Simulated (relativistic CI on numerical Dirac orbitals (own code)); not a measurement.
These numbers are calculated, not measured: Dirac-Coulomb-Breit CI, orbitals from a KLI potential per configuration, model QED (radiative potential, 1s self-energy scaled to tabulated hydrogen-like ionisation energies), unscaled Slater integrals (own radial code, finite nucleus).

The strongest absorption lines from the ground level of an ion, among the configurations computed and to levels below about 238 eV (vacuum wavelength in Å, gf): 52.171 (0.44), 52.777 (17), 52.906 (20), 52.985 (3.8), 53.047 (6.1), 65.402 (1.2), 67.630 (1.1), 67.975 (0.5).

Task: Which ion is it?
A. Fm XXVIII
B. Sg XXXIV
C. Mt XXXVII
D. Cn XL

Result: B. Sg XXXIV has 73 electrons and the ground level 5s²5p⁶5d⁵ ²D5/2; the strongest line goes to 5s²5p⁶5d⁴5f ⁴D°7/2. The pattern of lines fixes the number of electrons, and along that sequence the line energies rise steadily with the charge (about as its square where n changes within one kind of shell, about linearly where n is kept but much faster in heavy ions where fine structure, which grows about as Z⁴, sets the gap, and irregularly where shells cross), which fixes Z. Configurations outside the model, such as inner-shell arrays, can give stronger lines. At this charge energies of transitions that change n are usually good to better than 1 %, and those within a shell (Δn = 0) to a few per cent. Terms inside the open d or f shell come out 10 to 20 % too wide with unscaled integrals.

LS names give the leading component of a level, which can be under half, so a name can repeat, a term be missing and a line seem to break the LS rules.

Run time: the run behind this needed 2.1 s on one thread of Arm Neoverse N1. The host was shared with other jobs, which can slow a run.
